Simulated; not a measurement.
Species: Ra LXIV. Configuration: [Ar] 3d7 (the NIST ground configuration). Method: scalar-relativistic Kohn-Sham, SCAN, spin-polarised, spherical densities, finite nucleus; open shells are filled with parallel spins first (spin-orbit coupling, left out, can overturn this in heavy ions); meta-GGA in the generalised Kohn-Sham scheme; Fermi nuclear charge, rms radius 5.7211 fm; computed with a radial shooting solver on a logarithmic mesh with Libxc functionals.

Normalised radial functions P(r) = r R(r), r in bohr:

```
   r/bohr * 2p down, o 3s up, + 3p down (the largest magnitude, 4.09, reaches the edge; | marks zero, & curves that meet)
0.0006317                             & o
0.0008769                             &  o
 0.001208                             &   o
 0.001676                             +*   o
 0.002309                             +*    o
 0.003205                             |&    o
 0.004413                             |+*    o
 0.006078                             | + *  o
 0.008437                             |  +  *o
  0.01162                             |    &    *
  0.01613                             |o     +      *
  0.02221                         o   |         +         *
  0.03083                   o         |          +             *
  0.04246                  o          |         +                *
  0.05848                      o      |   +                    *
  0.08118                       +     |   o             *
   0.1118             +               |        *      o
   0.1552           +                 |  *               o
   0.2137                 +           |*          o
   0.2967                         +   *   o
   0.4086                            +*o
```

2p down: eigenvalue -20396 eV, 0 radial nodes, <r> = 0.0561 bohr, 90 % of the charge inside 0.0916 bohr. 3s up: eigenvalue -8663.3 eV, 2 radial nodes at r = 0.0169, 0.0724 bohr, <r> = 0.153 bohr, 90 % of the charge inside 0.223 bohr. 3p down: eigenvalue -7773.1 eV, 1 radial node at r = 0.0677 bohr, <r> = 0.155 bohr, 90 % of the charge inside 0.230 bohr.

The calculation behind this took 0.11 s on one thread (processor not recorded).
